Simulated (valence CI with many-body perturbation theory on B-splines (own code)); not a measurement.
**Ts LII: what each term of the Hamiltonian does**

Computed by valence CI with perturbative core correlation (CI+MBPT): six valence electrons over a frozen Dirac-Fock core [Kr] 4d10 4f14, a basis of 9 s, 9 p, 8 d, 6 f, 3 g, 1 h functions for each j, with the one-electron correlation potential Σ1, the two-electron term Σ2, the three-electron term Σ3, Breit, model QED; selected CI, second order for the rest, scaled by the run's own slope (own B-spline code, finite nucleus).

No measured spectrum was set against this ion. As an estimate, large intervals hold to a few tenths of a per cent, small ones and those within an open d or f shell to about a per cent. The list stops below the first excitations out of the core. The start configuration was taken from a lighter ion of the sequence.

Each rung adds one term. CI alone is the Dirac-Coulomb CI over the frozen core; QED comes last and gives the full result, which names the levels. Energies are above (5s^2 5p1/2^2 5p3/2^2) J=2 on the same rung, in × 10³ cm⁻¹.

Levels are named by their leading jj configuration (3d3/2^4 stands for four electrons in 3d with j = 3/2), which in mixed levels can hold well under half, so a name can repeat and another be missing.

```
                         Level  CI alone
    (5s^2 5p1/2^2 5p3/2^2) J=0     69.73
(5s^2 5p1/2^2 5p3/2 5d3/2) J=2    1499.0
(5s^2 5p1/2^2 5p3/2 5d3/2) J=0    1519.4
(5s^2 5p1/2^2 5p3/2 5d3/2) J=1    1530.7
(5s^2 5p1/2^2 5p3/2 5d3/2) J=3    1531.6
(5s^2 5p1/2^2 5p3/2 5d5/2) J=4    1971.4
(5s^2 5p1/2^2 5p3/2 5d5/2) J=2    2013.5
(5s^2 5p1/2^2 5p3/2 5d5/2) J=3    2095.4
(5s^2 5p1/2^2 5p3/2 5d5/2) J=1    2121.0
      (5s^2 5p1/2 5p3/2^3) J=1    2910.2
      (5s^2 5p1/2 5p3/2^3) J=2    2939.7
    (5s^2 5p1/2^2 5d3/2^2) J=2    3023.4
    (5s^2 5p1/2^2 5d3/2^2) J=0    3093.2
```

(1) What do these energies become with core correlation, Breit and QED?

(2) How does the ionisation energy move along the ladder, and which term matters most?

## Answers

(1) (5s^2 5p1/2^2 5p3/2^2) J=0 67.91 (-1.83); (5s^2 5p1/2^2 5p3/2 5d3/2) J=2 1493.4 (-5.66); (5s^2 5p1/2^2 5p3/2 5d3/2) J=0 1513.5 (-5.82); (5s^2 5p1/2^2 5p3/2 5d3/2) J=1 1523.2 (-7.43); (5s^2 5p1/2^2 5p3/2 5d3/2) J=3 1525.1 (-6.48); (5s^2 5p1/2^2 5p3/2 5d5/2) J=4 1963.6 (-7.81); (5s^2 5p1/2^2 5p3/2 5d5/2) J=2 2001.7 (-11.84); (5s^2 5p1/2^2 5p3/2 5d5/2) J=3 2076.5 (-18.90); (5s^2 5p1/2^2 5p3/2 5d5/2) J=1 2104.5 (-16.45); (5s^2 5p1/2 5p3/2^3) J=1 2901.3 (-8.84); (5s^2 5p1/2 5p3/2^3) J=2 2929.7 (-10.01); (5s^2 5p1/2^2 5d3/2^2) J=2 3011.1 (-12.33); (5s^2 5p1/2^2 5d3/2^2) J=0 3078.9 (-14.31).

(2) CI alone 2298.8, + Σ1 2301.1, + Σ2 2302.9, + Σ3 2302.5, + Breit 2300.4, + QED 2299.8 eV. The largest step is Σ1, 2.3 eV.

Time and hardware: the run behind this needed 8.8 min of wall time on one thread of Intel Xeon at 2.3 GHz. The host was shared with other jobs, which can slow a run.
